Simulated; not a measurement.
Species: C6H11, charge 0, multiplicity 2. It need not be the lowest isomer of its formula. 
Structure (B3LYP-D3(BJ)/def2-TZVP minimum search):
```xyz
17

C      2.4752    -0.2363     0.0614
C      1.0531    -0.5971    -0.1952
C     -0.0246     0.2786    -0.2801
C      0.0837     1.6487    -0.1464
C     -1.4039    -0.3186    -0.4879
C     -2.1004    -0.6511     0.8346
H      2.7853    -0.5465     1.0666
H      3.1403    -0.7505    -0.6384
H      2.6615     0.8330    -0.0238
H      0.8418    -1.6559    -0.3077
H      1.0260     2.1405     0.0459
H     -0.7892     2.2816    -0.2313
H     -2.0197     0.3816    -1.0570
H     -1.3202    -1.2249    -1.0924
H     -2.2188     0.2454     1.4460
H     -1.5155    -1.3704     1.4113
H     -3.0901    -1.0790     0.6621
```
Charge 0, spin multiplicity 2.

Dipole moments at this geometry, in debye (magnitudes).

```
level                program  dipole (D)
-------------------  -------  ----------
B3LYP/def2-TZVPD     unnamed        0.42
r2SCANh/def2-TZVPD   unnamed        0.39
wB97M-V/def2-TZVPD   unnamed         ___
wB97X-V/def2-TZVPD   unnamed        0.41
CCSD(T)/aug-cc-pVDZ  unnamed         ___
```

**Question.** Fill in the missing entries.

**Answer.** 
- wB97M-V/def2-TZVPD, dipole (D): 0.42
- CCSD(T)/aug-cc-pVDZ, dipole (D): 0.36
